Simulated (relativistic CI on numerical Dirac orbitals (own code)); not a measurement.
**Es²⁹⁺: computed level list**

Calculated at this level of theory: Dirac-Coulomb-Breit CI, separate exchange-only KLI orbitals for each configuration, a model potential for QED, unscaled Slater integrals (own radial code, finite nucleus).

CI space (outside the closed core [Kr] 4d10 4f14): 5s²5p⁶5d², 5s²5p⁶5d5f, 5s²5p⁵5d³, 5s²5p⁶5d6s, 5s²5p⁶5d5g, 5s5p⁶5d³, 5s²5p⁵5d²5f, 5s²5p⁶5d6p, 5s²5p⁶5f6s, 5s²5p⁵5d²5g, 5s5p⁶5d²5f, 5s²5p⁶6s6p, 5s²5p⁶5d6d, 5s²5p⁶5f5g, 5s²5p⁵5d²6s, 5s5p⁶5d²5g, 5s²5p⁶5d6f, 5s²5p⁶5d7s, 5s²5p⁶5g6p, 5s²5p⁵5d²6p, 5s²5p⁶5f², 5s²5p⁵5f³, 5s²5p⁶6s², 5s²5p⁵5f6s², 5s²5p⁶5g², 5s²5p⁵5f5g², 5p⁶5d⁴, 5p⁵5d⁵, 5p⁵5d⁴5f, 5s²5p⁶5f6p, 5s²5p⁵5f²6p, 5s²5p⁶5g6s, 5s²5p⁵5f5g6s, 5s²5p⁶6p², 5s²5p⁵5f6p². Double excitations out of closed p, d and f shells are left out; levels of such configurations are missing from the list, as are those of other unlisted configurations, and high levels can miss mixing partners. These lack a partner that the ground configuration has and come out too high: 5s²5p⁵5d²5g, 5s5p⁶5d²5f, 5s²5p⁵5d²6s, 5s5p⁶5d²5g, 5s²5p⁵5d²6p.

The lowest level is 5s²5p⁶5d² ³F2, with 73 % of that term; Hund's rules for 5s²5p⁶5d² give ³F with J = 2, in agreement.

| No. | Configuration | Term | J | E (cm⁻¹) | % | Lifetime (s) |
| --- | --- | --- | --- | --- | --- | --- |
| 1 | 5s²5p⁶5d² | ³F | 2 | 0 | 73 |  |
| 2 | 5s²5p⁶5d² | ³P | 0 | 47358 | 71 | 2.66e-01 |
| 3 | 5s²5p⁶5d² | ³F | 3 | 140169 | 99 | 1.93e-05 |
| 4 | 5s²5p⁶5d² | ³P | 2 | 161534 | 49 | 3.90e-05 |
| 5 | 5s²5p⁶5d² | ³P | 1 | 168824 | 99 | 3.76e-05 |
| 6 | 5s²5p⁶5d² | ¹G | 4 | 169417 | 69 | 4.29e-03 |
| 7 | 5s²5p⁶5d² | ³F | 4 | 298033 | 69 | 1.42e-05 |
| 8 | 5s²5p⁶5d² | ¹D | 2 | 314355 | 47 | 1.33e-05 |
| 9 | 5s²5p⁶5d² | ¹S | 0 | 368795 | 71 | 8.02e-06 |
| 10 | 5p⁵5d³(2D) | ³D° | 2 | 990776 | 27 | 2.12e-10 |
| 11 | 5p⁵5d³(4F) | ⁵D° | 1 | 1001404 | 30 | 1.62e-10 |
| 12 | 5p⁵5d³(4F) | ⁵D° | 0 | 1010316 | 54 | 2.26e-09 |
| 13 | 5p⁵5d³(2D) | ³F° | 3 | 1019781 | 25 | 4.41e-10 |
| 14 | 5p⁵5d³(4F) | ⁵F° | 3 | 1107160 | 36 | 3.11e-10 |
| 15 | 5p⁵5d³(4P) | ⁵S° | 2 | 1119952 | 31 | 1.87e-10 |
| 16 | 5p⁵5d³(4F) | ⁵G° | 4 | 1122318 | 31 | 4.16e-10 |
| 17 | 5p⁵5d³(2G) | ³F° | 2 | 1134075 | 40 | 1.49e-10 |
| 18 | 5p⁵5d³(4F) | ⁵D° | 1 | 1138553 | 40 | 1.11e-10 |
| 19 | 5p⁵5d³(2F) | ³G° | 5 | 1143155 | 30 | 1.91e-10 |
| 20 | 5p⁵5d³(4F) | ³G° | 3 | 1145824 | 44 | 1.82e-10 |
| 21 | 5p⁵5d³(4P) | ³P° | 0 | 1145993 | 41 | 2.16e-10 |
| 22 | 5p⁵5d³(2G) | ³F° | 4 | 1146781 | 32 | 2.71e-10 |
| 23 | 5p⁵5d³(2G) | ³H° | 6 | 1149444 | 44 | 1.18e-02 |
| 24 | 5p⁵5d³(4F) | ³G° | 4 | 1165947 | 31 | 6.11e-10 |
| 25 | 5p⁵5d³(4P) | ³D° | 2 | 1169313 | 32 | 3.08e-10 |
| 26 | 5p⁵5d³(2P) | ³S° | 1 | 1169517 | 34 | 9.54e-11 |
| 27 | 5p⁵5d³(4F) | ³G° | 3 | 1171352 | 25 | 2.50e-10 |
| 28 | 5p⁵5d³(2G) | ³G° | 5 | 1190616 | 32 | 6.61e-10 |
| 29 | 5p⁵5d³(2D) | ³F° | 4 | 1203353 | 30 | 7.26e-09 |
| 30 | 5p⁵5d³(2D) | ³P° | 2 | 1213387 | 35 | 1.21e-10 |
| 31 | 5p⁵5d³(2H) | ³G° | 3 | 1216326 | 54 | 4.52e-12 |
| 32 | 5p⁵5d³(2D) | ³D° | 3 | 1239417 | 40 | 4.77e-11 |
| 33 | 5p⁵5d³(2G) | ³F° | 2 | 1245649 | 40 | 2.45e-12 |
| 34 | 5s²5p⁵5d³ | ³G° | 4 | 1254987 | 25 | 7.03e-10 |
| 35 | 5p⁵5d³(2D) | ³D° | 2 | 1265997 | 31 | 2.93e-10 |
| 36 | 5p⁵5d³(4P) | ³D° | 1 | 1268709 | 30 | 1.62e-12 |
| 37 | 5p⁵5d³(4F) | ⁵G° | 5 | 1268746 | 36 | 1.75e-10 |
| 38 | 5p⁵5d³(4F) | ⁵G° | 6 | 1280120 | 52 | 2.27e-05 |
| 39 | 5p⁵5d³(2F) | ³D° | 1 | 1285520 | 38 | 2.34e-12 |
| 40 | 5s²5p⁵5d³ | ³G° | 3 | 1289700 | 21 | 4.26e-11 |
| 41 | 5p⁵5d³(2P) | ³D° | 2 | 1290161 | 33 | 4.11e-11 |
| 42 | 5p⁵5d³(2D) | ³P° | 1 | 1294565 | 54 | 1.73e-11 |
| 43 | 5p⁵5d³(4F) | ³G° | 4 | 1295627 | 32 | 1.17e-10 |
| 44 | 5p⁵5d³(4F) | ³G° | 5 | 1297959 | 35 | 2.00e-10 |
| 45 | 5p⁵5d³(2H) | ³I° | 7 | 1298078 | 100 | 5.62e-05 |

Energies count from the lowest computed level; ° marks odd parity; lifetimes are radiative, by E1, M1, E2, M2, E3 decay to levels of this space only. Percentages are summed over parent terms; the parents shown are those of the largest component, closed shells are left out there.

The mean weight of the leading LS term, summed over parents, in these 45 levels is 44 %, and that of the leading jj configuration (from the same eigenvectors) 93 %, so jj coupling describes them better and the LS labels are nominal.

At this charge energies of transitions that change n are usually good to better than 1 %, and those within a shell (Δn = 0) to a few per cent. Terms inside the open d or f shell come out 10 to 20 % too wide with unscaled integrals.

LS names give the leading component of a level, which can be under half, so a name can repeat, a term be missing and a line seem to break the LS rules.

Timing: the run behind this took 11 s on one thread of Arm Neoverse V1. The host was shared, so the time is rough.
